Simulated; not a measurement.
Program: an electronic-structure code. Geometries: PBE0-D4/def2-TZVP. ΔE: electronic, gas phase. CCSD(T)/CBS is the MP2 limit (def2-TZVPP, def2-QZVPP) plus CCSD(T) − MP2 in def2-TZVPP, frozen cores. This one scheme is used for every species. Functionals use def2-TZVPP. B3LYP here is the variant with VWN-RPA as its local correlation; programs differ in this. HSE06 is defined as in plane-wave codes. One conformer a species, not always the lowest.

`CO[SiH](C)N` → `CO[Si]C` + NH₃  (silylene formation by 1,1-elimination)

`CO[SiH](C)N`:

```xyz
14

C    -0.341   -1.589   -1.439
O     0.105   -0.276   -1.219
Si    0.546    0.278    0.274
C    -0.948    0.434    1.373
N     1.315    1.797    0.168
H    -0.355   -1.777   -2.515
H    -1.356   -1.742   -1.053
H     0.320   -2.329   -0.970
H     1.524   -0.703    0.826
H    -1.638    1.189    0.988
H    -1.493   -0.512    1.430
H    -0.658    0.719    2.386
H     2.210    1.880   -0.287
H     0.768    2.632    0.037
```

`CO[Si]C`:

Cartesian coordinates in Å:
```
C 1.529 0.088 -0.297
O 1.014 0.308 0.994
Si -0.503 0.292 1.633
C -1.597 -0.130 0.128
H 2.230 -0.750 -0.266
H 0.744 -0.134 -1.026
H 2.072 0.979 -0.623
H -1.336 -1.102 -0.308
H -1.507 0.620 -0.667
H -2.646 -0.171 0.433
```

NH₃:

Cartesian coordinates in Å:
```
N -0.256 -0.097 -0.068
H 0.389 -0.162 -0.846
H -0.285 0.875 0.214
H 0.152 -0.617 0.700
```

| level | ΔE (kcal/mol) | difference from CCSD(T)/CBS |
| --- | --- | --- |
| r2SCAN-D4 | 62.0 | 3.0 |
| B3LYP-D4 | 56.9 | -2.1 |
| BHLYP-D4 | 61.9 | 2.9 |
| CAM-B3LYP-D4 | 60.1 | 1.1 |
| revPBE | 50.1 | -8.9 |
| BLYP | 49.1 | -9.9 |
| PBE0 | 58.5 | -0.5 |
| r2SCANh | 62.3 | 3.3 |
| r2SCAN0 | 63.5 | 4.5 |
| HSE06 | 58.5 | -0.5 |
| CAM-B3LYP | 58.6 | -0.4 |
| MP2/def2-SVP | 59.6 | 0.6 |
| CCSD(T)/def2-SVP | 55.1 | -3.9 |
| HF/def2-TZVPP | 60.4 | 1.4 |
| CCSD/def2-TZVPP | 58.3 | -0.7 |
| CCSD/CBS(def2) | 59.3 | 0.3 |
| CCSD(T)/CBS | 59.0 | 0 |

Problem. What do rigid-rotor, harmonic-oscillator terms from PBE0-D4/def2-TZVP frequencies (298.15 K, 1 bar) make of the CCSD(T)/CBS value? (An estimate is asked.)

Solution. The program gave: ΔZPE = -1.1 kcal/mol, ΔH = +58.9 kcal/mol, ΔS = 151 J/(mol·K), ΔG = +48.2 kcal/mol.

Largest T1 diagnostic among the species: 0.014.

From BLYP to BHLYP (50 % exact exchange), in def2-TZVPP and without D4, ΔE moves by +10.8 kcal/mol. At CCSD(T), def2-SVP lies −3.9 kcal/mol from the extrapolated value and def2-TZVPP −1.0 kcal/mol. Leaving LDA and LC-ωPBE aside and taking each functional with its dispersion term where it has one, the values, not all of them listed here, spread over 11.5 kcal/mol, from BLYP-D4 to r2SCAN0-D4. LDA lies +8.3 kcal/mol from PBE without D4.

CCSD(T)/CBS has its own doubt, a few kJ/mol and more with outer-core shells, so smaller differences from it don't rank the levels.

Wall times of runs on species here (4 to 14 atoms): LC-wPBE/def2-TZVPP single point (2 runs), 0.75 to 2.9 s each; BHLYP-D4/def2-TZVPP single point (3 runs), 0.97 to 3.7 s each; CCSD(T)/def2-SVP single point (3 runs), 0.51 to 7 s each; B3LYP-D4/def2-TZVPP single point (3 runs), 0.83 to 5.5 s each; MP2/def2-QZVPP single point (2 runs), 29 to 31 s each; PBE0-D4/def2-TZVP vibrational analysis (3 runs), 7.5 s to 3.4 min each. They ran on 2 to 4 threads of AMD EPYC 7B13 or AMD EPYC 7R13 (where recorded). Some hosts were shared with other jobs. The program was a development build.
